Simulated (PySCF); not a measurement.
Electrostatic solvation of a mixed set.

Level: CAM-B3LYP/def2-SVPD in PySCF, non-relativistic, each on one gas-phase PBE0-D3(BJ)/def2-SVP geometry that isn't relaxed in the solvent. The solvent is an IEF-PCM continuum (van der Waals radii × 1.2). The model holds no explicit solvent molecules, cavitation or dispersion.

**Question.** Order them by E(solvent) − E(gas) in dichloromethane (ε = 8.93), most negative first (kcal/mol).
A. `[CH3:1][O:2][C@@H:3]([F:4])[C@@H:5]([F:6])[O:7][CH3:8]` with C1–O2–C3–F4 72°, O2–C3–C5–F6 59°, C3–C5–O7–C8 170°
B. `[CH3:1][CH2:2][O:3][C:4]([F:5])([F:6])[O:7][CH3:8]` with C1–C2–O3–C4 95°, C2–O3–C4–F5 57°, O3–C4–O7–C8 -57°
C. `[CH3:1][O:2][C:3]([F:4])([CH2:5][F:6])[O:7][CH3:8]` with C1–O2–C3–F4 -54°, O2–C3–C5–F6 -63°, O2–C3–O7–C8 51°
D. `[CH3:1][CH:2]([O:3][CH2:4][F:5])[O:6][CH2:7][F:8]` with C1–C2–O3–C4 -178°, C2–O3–C4–F5 -61°, C1–C2–O6–C7 -112°, C2–O6–C7–F8 73°
E. `[CH3:1][O:2][CH2:3][C:4]([F:5])([F:6])[O:7][CH3:8]` with C1–O2–C3–C4 -77°, O2–C3–C4–F5 -49°, C3–C4–O7–C8 179°
F. `[CH3:1][O:2][C@H:3]([CH2:4][F:5])[O:6][CH2:7][F:8]` with C1–O2–C3–C4 -93°, O2–C3–C4–F5 65°, O2–C3–O6–C7 -63°, C3–O6–C7–F8 -71°

**Answer.** A (-5.8), D (-5.2), F (-5.0), E (-4.4), C (-4.0), B (-3.7).

```
                SMILES  charge  ΔE (kcal/mol)  polarisation term (kcal/mol)  HOMO shift (eV)  dipole gas (D)  dipole solvent (D)  atoms  lowest singlet, gas (eV)  lowest singlet, solvent (eV)
CO[C@@H](F)[C@@H](F)OC       0           -5.8                          -6.4            +0.04            0.02                0.02     16                      8.39                          8.45
            CC(OCF)OCF       0           -5.2                          -5.8            +0.10            1.07                1.35     16                      8.55                          8.60
        CO[C@H](CF)OCF       0           -5.0                          -5.5            +0.14            0.93                1.05     16                      7.76                          7.76
          COCC(F)(F)OC       0           -4.4                          -4.9            -0.03            1.75                2.20     16                      7.57                          7.58
          COC(F)(CF)OC       0           -4.0                          -4.4            +0.04            1.42                1.67     16                      8.06                          8.07
          CCOC(F)(F)OC       0           -3.7                          -4.1            +0.01            2.36                2.90     16                      8.60                          8.65
```

Over the 6 neutral species the correlation coefficient of ΔE with the squared gas-phase dipole is 0.88. The polarisation term is half the interaction of the solute with the induced surface charges. Singlets are vertical TDDFT energies (frozen core, non-equilibrium response), the lowest in each medium.

Time and hardware: 12 timed runs behind this (TDDFT CAM-B3LYP/def2-SVPD; inputs of 16 atoms) needed 43 s to 11 min of wall time each (median 2 min), on one thread of various Arm Neoverse processors. The hosts were shared with other jobs.
